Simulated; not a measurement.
Relaxation of CH$_{6}$Al$_{2}$FNS (12 atoms, charge 0, multiplicity 1), to a largest force component of 0.015 eV/Å in at most 40 steps.

The calculation used an electronic-structure code, RKS PBE0-D4/6-31G.

```xyz
12
Properties=species:S:1:pos:R:3:forces:R:3
N 0.466 -2.504 0.537 2.97 0.00 -0.69
Al 1.588 -0.957 0.475 0.17 -0.03 0.42
F 2.781 -0.719 1.764 -1.05 -0.23 -0.90
S 1.456 0.606 -1.190 0.65 -0.80 -0.12
C 0.137 1.635 -0.383 -0.85 0.94 2.57
Al -1.703 0.939 -0.682 0.22 -0.31 0.16
H 0.793 -3.083 -0.302 -1.20 0.63 0.98
H 0.818 -3.028 1.365 -0.86 0.00 -0.24
H 0.342 1.751 0.764 -0.26 -0.06 -1.97
H 0.179 2.657 -0.790 0.37 -0.20 -0.02
H -2.247 0.731 -2.152 -0.10 0.04 -0.34
H -2.596 0.510 0.577 -0.06 0.03 0.13
```

Task: Where does it end, and by what steps?

Result: It converged. Limits of this set-up: no polarisation functions. After 23 steps the energy has fallen by 1.676 eV; F3 moved furthest, 1.71 Å. Joined: Al2–Al6, Al2–H12, S4–Al6.

```tsv
step	energy less start (eV)	largest force component (eV/Å)	accepted
0	0.0000	2.972	yes
1	-0.4619	1.906	yes
2	-0.7303	2.665	yes
3	-0.9612	0.995	yes
4	-1.0330	0.434	yes
5	-1.0879	0.566	yes
6	-1.1700	0.493	yes
7	-1.2593	0.291	yes
8	-1.2894	0.483	yes
9	-1.3252	0.336	yes
10	-1.3657	0.535	yes
11	-1.4188	0.319	yes
12	-1.5079	0.480	yes
13	-1.6068	0.611	yes
14	-1.6086	0.714	yes
15	-1.6604	0.384	yes
16	-1.6709	0.206	yes
17	-1.6724	0.133	yes
18	-1.6750	0.053	yes
19	-1.6753	0.091	yes
20	-1.6759	0.023	yes
21	-1.6761	0.022	yes
22	-1.6761	0.017	yes
23	-1.6762	0.006	yes
```

```xyz
12
Properties=species:S:1:pos:R:3
N 0.752 -2.674 0.395
Al 0.685 -0.915 0.652
F 1.189 -0.204 2.130
S 1.118 0.369 -1.251
C 0.341 1.990 -0.483
Al -1.273 0.893 -0.560
H 0.822 -3.111 -0.513
H 0.748 -3.352 1.142
H 0.828 2.239 0.458
H 0.459 2.782 -1.221
H -2.581 0.754 -1.448
H -1.073 -0.234 0.681
```

The run took 59 s on 1 thread of AMD EPYC 9R45 96-Core Processor (Zen 5) (shared host), peak memory 0.24 GiB.
